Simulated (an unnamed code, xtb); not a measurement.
One start, two levels: [HfCl3(OSiH3)]+ (intended: bonds 3 Cl–Hf, 1 Hf–O, 3 H–Si, 1 O–Si), bond Hf1-Cl4 stretched by 0.9 A.

```xyz
9

Hf    -0.1534     1.2592     0.8097
Cl    -0.9943     3.3217     0.4881
Cl     1.2756     1.4447     2.5325
Cl    -2.5051    -0.5723     1.8136
O      0.5665     0.3907    -0.6606
Si     0.4695    -1.1580    -1.1456
H      1.0738    -1.9943    -0.0916
H      1.2203    -1.2148    -2.3971
H     -0.9531    -1.4773    -1.3488
```
Charge +1, spin multiplicity 2.

With GFN2-xTB as run in xtb the first stationary point (minimum) lies 98.3 kJ/mol below the start; the intended bonds are there, with Hf–O–Si bent, so that Si falls within the distance cutoff of Hf; point group C1.

Problem. What does B3LYP (VWN5)/def2-TZVP with def2 ECPs, unrestricted in the unnamed code give from the same start?

Solution. The same bonds in a different shape: the first stationary point (minimum) lies 140.9 kJ/mol below the start; Hf–O–Si straightens, which takes the Hf1···Si6 contact (not a true bond) beyond the distance cutoff; point group Cs.
Bond lengths (Å): Hf1–Cl2 2.348, Hf1–Cl3 2.317, Hf1–Cl4 2.317, Hf1–O5 2.010, O5–Si6 1.644, Si6–H7 1.548, Si6–H8 1.475, Si6–H9 1.475; angles (°): Cl2–Hf1–Cl3 113.0, Cl2–Hf1–Cl4 113.0, Cl2–Hf1–O5 100.0, Cl3–Hf1–Cl4 112.7, Cl3–Hf1–O5 108.7, Cl4–Hf1–O5 108.6, Hf1–O5–Si6 179.3, O5–Si6–H7 97.2, O5–Si6–H8 111.7, O5–Si6–H9 111.7, H7–Si6–H8 107.4, H7–Si6–H9 107.5, H8–Si6–H9 119.0. Spin–orbit coupling is left out, which matters for heavy atoms. The multiplicity was held at 2; other spin states were not compared, and one may lie lower.
GFN2-xTB: This xTB method has no spin polarisation; the multiplicity only sets the occupations.
B3LYP (VWN5): <S²> = 0.76. Bonds are judged by distance (1.2 times the sum of covalent radii, 1.32 for bridging hydrogen, 1.5 where pieces are held stiffly; atoms across a flat four-ring of two O, N, S or halogen bridges, and doubly bridged s-block atoms, are not joined).
